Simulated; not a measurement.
`COC1=NC1` + `O[CH2][GaH2]` → `CO[CH2][GaH2]` + `OC1=NC1`  (substitution at a C–O bond)

Gas-phase electronic energies from the program, PBE0-D4/def2-TZVP geometries. CCSD(T)/CBS adds triple-zeta CCSD(T) − MP2 to the extrapolated MP2 energy (def2 sets, frozen cores). Functionals use def2-TZVPP. For Ga outer-core shells are correlated without core-valence functions, which leaves a few kJ/mol of doubt a bond. Scalar relativity is left out up to krypton. Each species was taken in one conformer, which may not be the lowest.

`COC1=NC1`:

Cartesian coordinates in Å:
```
C -0.186 1.604 -0.681
O -0.134 0.199 -0.960
C 0.047 -0.533 0.106
N 0.198 -0.449 1.342
C 0.196 -1.841 0.645
H -0.341 2.095 -1.638
H -1.012 1.822 -0.002
H 0.752 1.932 -0.230
H 1.152 -2.358 0.594
H -0.671 -2.471 0.825
```

`O[CH2][GaH2]`:

Z-matrix (Å, degrees):
```
C
Ga 1 1.994
O 1 1.431 2 100.1
H 1 1.096 2 112.8 3 -118.5
H 1 1.096 2 112.7 3 118.4
H 2 1.572 1 119.9 3 -88.1
H 2 1.572 1 119.9 3 88.1
H 3 0.960 1 109.4 2 179.7
```

`CO[CH2][GaH2]`:

Cartesian coordinates in Å:
```
C 1.527 -0.948 0.270
O 0.589 0.088 0.386
C -0.574 -0.123 -0.399
Ga -1.593 1.528 0.054
H 2.380 -0.699 0.902
H 1.102 -1.906 0.599
H 1.868 -1.058 -0.769
H -1.079 -1.053 -0.102
H -0.314 -0.208 -1.464
H -1.324 2.850 -0.750
H -2.584 1.528 1.273
```

`OC1=NC1`:

```xyz
7

O     0.696    0.754    1.312
C     0.102    0.320    0.223
N    -0.517    0.711   -0.785
C    -0.255   -0.810   -0.561
H     0.626    1.720    1.337
H     0.469   -1.278   -1.224
H    -1.120   -1.416   -0.302
```

```tsv
level	ΔE (kcal/mol)
r2SCAN	-1.1
BHLYP	-0.8
CCSD(T)/def2-SVP	-2.6
CCSD/CBS(def2)	-0.6
```

(1) What does CCSD(T)/CBS give? (Best estimate.)

Largest T1 diagnostic among the species: 0.013.

## Answers

(1) Computed: -0.6 kcal/mol. The listed levels differ from it by -0.5, -0.2, -2.0, 0.0 kcal/mol.

At CCSD(T), def2-SVP lies −1.9 kcal/mol from the extrapolated value and def2-TZVPP −0.3 kcal/mol. Leaving LDA and LC-ωPBE aside and taking each functional with its dispersion term where it has one, the values, not all of them listed here, spread over 0.7 kcal/mol, from B97M-V to ωB97X-V.

CCSD(T)/CBS has its own doubt, a few kJ/mol and more with outer-core shells, so smaller differences from it don't rank the levels.

Wall-clock times of runs on species here (7 to 11 atoms): LC-wPBE/def2-TZVPP single point (4 runs), 1.7 to 3.3 s each; PBE0-D4/def2-TZVPP single point (4 runs), 1.7 to 3.3 s each; wB97X-V/def2-TZVPP single point (4 runs), 4.5 to 10 s each; B97M-V/def2-TZVPP single point (4 runs), 5 to 12 s each; CCSD(T)/def2-TZVPP single point (4 runs), 28 s to 2.9 min each; PBE0-D4/def2-TZVP vibrational analysis (4 runs), 57 s to 3 min each. They ran on 2 to 4 threads of Arm Neoverse V1 or Intel Xeon Platinum 8488C. The hosts were shared with other jobs. The program was a development build.
